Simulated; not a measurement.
The numbers below are computed, except where a source is named.
Md93+, 8 electrons, occupied as [He] 2s2 2p4 (the NIST ground configuration).

Code: a radial shooting solver on a logarithmic mesh with Libxc functionals. Model: Dirac Kohn-Sham, relativistic LDA (MacDonald-Vosko exchange, VWN5 correlation), spin-unpolarised, spherical densities, finite nucleus; open shells fill j = l - 1/2 first; Fermi nuclear charge, rms radius 5.89 fm (estimated from 0.836 A^(1/3) + 0.57 fm).

Energy parts (eV):
| part | energy |
|---|---|
| total | -553128.62 |
| kinetic | 791014.12 |
| electron-nucleus | -1365465.28 |
| Hartree | 23972.25 |
| exchange-correlation | -2649.71 |

Orbitals (lengths in bohr, moments of r in powers of bohr):
orbital  occ.  eigenvalue (eV)      <r^2>  <1/r>
1s1/2       2        -156210.9  0.0002004  145.6
2s1/2       2        -38673.81   0.002793  38.52
2p1/2       2        -38092.66   0.001861  38.47
2p3/2       2        -31727.01   0.002915  25.96
3s1/2       0        -16032.95    0.01578  15.24
3p1/2       0        -15844.28    0.01363  15.19
3p3/2       0        -14009.24    0.01780  11.59

The highest occupied level is 2p3/2 at -31727 eV. The electron density at the nucleus is 1.239e+07 e/bohr^3. For comparison, the ionisation energy in NIST's Atomic Spectra Database is 32000 eV (theoretical). In exact Kohn-Sham theory the highest level is minus the ionisation energy, but local and semilocal functionals leave it too shallow, through self-interaction and a potential that decays too fast; potentials with the right tail come closer.

Beside tabulated values, note that spin-unpolarised runs miss the spin-polarisation part of the exchange energy of open shells.

Time and hardware: the run behind this took 0.03 s of wall time on one thread (processor not recorded).
